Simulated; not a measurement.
The gradient vanishes at this geometry of H4SSi2.

```xyz
7

S      0.6923    -0.5570     0.8933
Si    -1.1500     0.2078     0.0770
Si     1.9955    -0.0904    -0.7219
H     -2.2043    -0.0357     1.0923
H     -1.0299     1.6627    -0.1858
H     -1.4878    -0.5021    -1.1807
H      3.1842    -0.6854     0.0258
```
Charge 0, spin multiplicity 1.

Task: Is this stationary point a minimum or a saddle point for PBE0/def2-TZVP, restricted as run? Give the evidence from the Hessian.

Result: First-order saddle, 49i cm⁻¹. Harmonic wavenumbers (cm⁻¹): 49i, 128, 346, 490, 514, 615, 624, 791, 921, 938, 941, 2038, 2234, 2246, 2247. The lowest imaginary mode moves mainly H4, H6, H5. Stepping along it and relaxing lowers the energy by 0.34 kcal/mol: the bonds are kept (that point against this one: another conformation, H–Si–S–Si torsions 0/121/180° against 61/180°), and the point group is then Cs (minimum). Another start of this set ends 18.7 kcal/mol lower than the final point ([SiH2]1[SiH2]S1; C2v).
